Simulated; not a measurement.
The structure below was handed to an optimiser as a first guess. [AlH3]+, start shape: trigonal planar.

```xyz
4

Al     0.0000     0.0000     0.0000
H      1.6047     0.0000     0.0000
H     -0.8023     1.3897     0.0000
H     -0.8023    -1.3897     0.0000
```
Charge +1, spin multiplicity 2.

**Question.** What does the optimisation end at, by frozen-core MP2/def2-TZVP, unrestricted as run?

**Answer.** After 8 energy evaluations the energy has fallen by 21.5 kcal/mol and the intended bonds are there, in a shape that is planar with angles of 62°, 149° and 149°. The end point (C2v): minimum.

Final geometry:
Bonds (Å): Al1–H2 1.661, Al1–H3 1.661, Al1–H4 1.539; angles (°): H2–Al1–H3 62.5, H2–Al1–H4 148.7, H3–Al1–H4 148.8.

Another start of this set ends 1.91 kcal/mol lower at this level (T-shaped; that end against this one: Al–H 1.54/2.16 against 1.54/1.66 Å; sorted bond angles differing by up to 53°, perhaps another electronic state; C2v). At the end point <S²> of the reference = 0.78. Bonds are judged by distance (1.2 times the sum of covalent radii, 1.32 for bridging hydrogen, 1.5 where pieces are held stiffly; atoms across a flat four-ring of two O, N, S or halogen bridges, and doubly bridged s-block atoms, are not joined).
